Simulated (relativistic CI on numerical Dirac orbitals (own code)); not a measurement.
**What each ingredient does to the levels of Po70+**

Base calculation: Dirac-Coulomb-Breit CI, separate exchange-only KLI orbitals for each configuration, model QED (radiative potential, 1s self-energy scaled to tabulated hydrogen-like ionisation energies), unscaled Slater integrals.

Configuration list (outside the closed core [Ne]): 3s²3p², 3s²3p3d, 3s3p³, 3s²3d², 3p⁴, 3s3p²3d, 3p²3d², 3s3p3d², 3p³3d, 3s²3d4s, 3s²3d4p, 3s²3p4s, 3s3p3d4s, 3p³4s, 3s3p3d4p, 3s²3p4p. Levels of other configurations are missing.

Variants: (1) valence Slater integrals scaled by 0.9; (2) configuration mixing switched off. Shifts of the energy above 3s²3p² ³P0, in eV, for the lowest level and the first level of each name with at least 55 % of one term (blank where a level changes its place among those of its configuration and J or its character, or is not in the variant):

| Level | Base | Δ(1) | Δ(2) |
| --- | --- | --- | --- |
| 3s²3p² ³P0 | 0.00 | 0.00 | 0.00 |
| 3s²3p² ³P1 | 650.68 | +1.54 | +0.35 |
| 3s²3p² ¹D2 | 661.46 | +0.43 | +0.79 |
| 3s²3p3d ³F°2 | 909.16 | +2.52 | -1.51 |
| 3s²3p² ³P2 | 1320.99 | +1.46 | +3.30 |
| 3s²3p² ¹S0 | 1344.97 | -0.70 | +4.99 |
| 3s3p³ ³D°3 | 1520.72 | +3.12 | +5.06 |
| 3s3p³ ³P°0 | 1532.66 | +2.66 | +13.87 |
| 3s²3p3d ³P°0 | 1614.16 | -1.89 | -12.28 |
| 3s²3p3d ³F°4 | 1721.76 | +2.61 | +0.47 |
| 3s3p²3d ⁵D0 | 1746.52 | +5.93 | -1.11 |
| 3s²3p3d ³D°3 | 1759.28 | -1.39 | -1.84 |
| 3s²3p3d ¹P°1 | 1772.10 | -2.45 | -1.33 |
| 3s3p²3d ³G5 | 1920.03 | +2.97 | -3.45 |

At this charge energies of transitions that change n are usually good to better than 1 %, and those within a shell (Δn = 0) to a few per cent.

Ionisation energy from one configuration of each of the two ions, the ground ones as tabulated or assumed: base 9051.55 eV. The NIST ASD value (theoretical) is 9050 ± 60 eV.

LS names give the leading component of a level, which can be under half, so a name can repeat, a term be missing and a line seem to break the LS rules.

Timing: 3 timed runs behind this took 0.43 to 0.44 s of wall time each, on one thread (processor not recorded).
